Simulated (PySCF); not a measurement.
Members of one family of related compounds. Computed with TDDFT PBE0/def2-SVPD, vertical, gas phase, core orbitals frozen in the response in PySCF. Geometries: PBE0-D3(BJ)/def2-SVP; one conformer of each isolated species. Triplets are in the Tamm–Dancoff approximation. 'Strongest' means the level of largest summed f among the lowest 10 singlets; it needn't be the same kind of state in each. Atoms past krypton carry core potentials; spin–orbit coupling is left out.

Question: Rank by computed lowest triplet energy, lowest first.
A. BEt2I, `CCB(I)CC`
B. BEt2(SiH3), `CCB([SiH3])CC`
C. BEt2(NH2), `CCB(N)CC`
D. BEt2(SMe), `CCB(CC)SC`
E. BEt2F, `CCB(F)CC`
F. BEt2(CCH), `C#CB(CC)CC`
G. BEt2Br, `CCB(Br)CC`
H. BEt2Me, `CCB(C)CC`

Answer: B (3.67 eV), F (3.94 eV), A (4.45 eV), D (4.77 eV), G (5.00 eV), H (5.30 eV), E (5.59 eV), C (6.47 eV).

| SMILES | T1 (eV) | S1 (eV) | strongest (eV) | HOMO (eV) | α (au) | first f ≥ 0.01 (nm) | S1 mainly |
| --- | --- | --- | --- | --- | --- | --- | --- |
| CCB([SiH3])CC | 3.67 | 4.47 | 6.82 | -7.49 | 95.1 | 182 | H→L (98%) |
| C#CB(CC)CC | 3.94 | 4.30 | 7.71 | -7.60 | 87.1 | 218 | H→L (98%) |
| CCB(I)CC | 4.45 | 4.62 | 5.61 | -7.18 | 98.9 | 221 | H→L (99%) |
| CCB(CC)SC | 4.77 | 6.08 | 6.09 | -7.30 | 97.7 | 204 | H-1→L (79%) |
| CCB(Br)CC | 5.00 | 5.29 | 6.70 | -7.82 | 85.0 | 185 | H→L (99%) |
| CCB(C)CC | 5.30 | 5.83 | 8.40 | -7.91 | 77.1 | 170 | H→L (98%) |
| CCB(F)CC | 5.59 | 6.11 | 8.93 | -8.11 | 63.9 | 157 | H→L (97%) |
| CCB(N)CC | 6.47 | 7.04 | 8.14 | -7.82 | 73.4 | 175 | H→L+1 (94%) |

H and L stand for HOMO and LUMO.

- `CCB([SiH3])CC`: Löwdin shares by element: HOMO boron 28%, silicon 27%, carbon 21% or more (atoms not listed hold the other 24%); LUMO boron 41%, carbon 16% or more, silicon 15% (atoms not listed hold the other 28%).
- `C#CB(CC)CC`: Löwdin shares by element: HOMO carbon 65% or more, boron 11% (atoms not listed hold the other 23%); LUMO carbon 46% or more, boron 30% (atoms not listed hold the other 24%).
- `CCB(I)CC`: Löwdin shares by element: HOMO iodine 79%, boron 8%; LUMO boron 44%, carbon 23% or more, iodine 20%.
- `CCB(CC)SC`: Löwdin shares by element: HOMO sulfur 64%, boron 13%, carbon 10% or more; LUMO boron 36%, sulfur 22%, carbon 18% or more (atoms not listed hold the other 24%).
- `CCB(Br)CC`: Löwdin shares by element: HOMO bromine 66%, carbon 15% or more, boron 10%; LUMO boron 43%, carbon 22% or more, bromine 20%.
- `CCB(C)CC`: Löwdin shares by element: HOMO carbon 47% or more, boron 23% (atoms not listed hold the other 30%); LUMO boron 38%, carbon 28% or more (atoms not listed hold the other 33%).
- `CCB(F)CC`: Löwdin shares by element: HOMO carbon 39% or more, boron 21%, fluorine 12% (atoms not listed hold the other 28%); LUMO boron 35%, carbon 19% or more, fluorine 13% (atoms not listed hold the other 33%).
- `CCB(N)CC`: Löwdin shares by element: HOMO carbon 46% or more, boron 22% (atoms not listed hold the other 32%); LUMO boron 44%, hydrogen 19% or more, nitrogen 5% (atoms not listed hold the other 32%).

Cost: 8 timed runs behind this (TDDFT PBE0/def2-SVPD; inputs of 16 to 20 atoms) took 51 s to 5.1 min of wall time each (median 2.1 min), on one thread of various Arm Neoverse and Intel Xeon processors. The hosts were shared with other jobs, which can slow a run.
